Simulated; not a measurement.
The nobelium ion No3+, configuration [Rn] 5f12.75 6d0.25 (fractional occupations, a model configuration). Calculated with a radial shooting solver on a logarithmic mesh with Libxc functionals: Dirac Kohn-Sham, BLYP, spin-unpolarised, spherical densities, finite nucleus; open shells fill j = l - 1/2 first; Fermi nuclear charge, rms radius 5.9 fm (estimated from 0.836 A^(1/3) + 0.57 fm).

Unscreened Slater integrals over Kohn-Sham orbitals (cm^-1). Large and small components are both included. Empty in this configuration: 7s1/2.

F0(6d3/2,6d3/2): 89342
F2(6d3/2,6d3/2): 47716
F0(6d3/2,5f7/2): 110490
F2(6d3/2,5f7/2): 34936
G3(6d3/2,5f7/2): 14200
G5(6d3/2,5f7/2): 10753
F0(6d3/2,5f5/2): 110940
F2(6d3/2,5f5/2): 34009
G1(6d3/2,5f5/2): 16980
G3(6d3/2,5f5/2): 13164
F0(6d3/2,6p3/2): 102240
F2(6d3/2,6p3/2): 50613
G1(6d3/2,6p3/2): 59013
G3(6d3/2,6p3/2): 36758
F0(6d3/2,7s1/2): 76071
G2(6d3/2,7s1/2): 28331
F0(5f7/2,5f7/2): 196090
F2(5f7/2,5f7/2): 97051
F4(5f7/2,5f7/2): 63387
F6(5f7/2,5f7/2): 46568
F0(5f7/2,5f5/2): 199030
F2(5f7/2,5f5/2): 98583
F4(5f7/2,5f5/2): 64435
G2(5f7/2,5f5/2): 98395
G4(5f7/2,5f5/2): 64335
G6(5f7/2,5f5/2): 47289
F0(5f7/2,6p3/2): 145070
F2(5f7/2,6p3/2): 60255
G2(5f7/2,6p3/2): 35719
G4(5f7/2,6p3/2): 26803
F0(5f7/2,7s1/2): 86635
G3(5f7/2,7s1/2): 5250.6
F0(5f5/2,5f5/2): 202090
F2(5f5/2,5f5/2): 100280
F4(5f5/2,5f5/2): 65616
F0(5f5/2,6p3/2): 146120
F2(5f5/2,6p3/2): 59445
G2(5f5/2,6p3/2): 33763
G4(5f5/2,6p3/2): 25564
F0(5f5/2,7s1/2): 86886
G3(5f5/2,7s1/2): 4965.7
F0(6p3/2,6p3/2): 125400
F2(6p3/2,6p3/2): 68627
F0(6p3/2,7s1/2): 82203
G1(6p3/2,7s1/2): 12326
F0(7s1/2,7s1/2): 69014

Timing: the run behind this took 0.3 s (wall time) on one thread (processor not recorded).
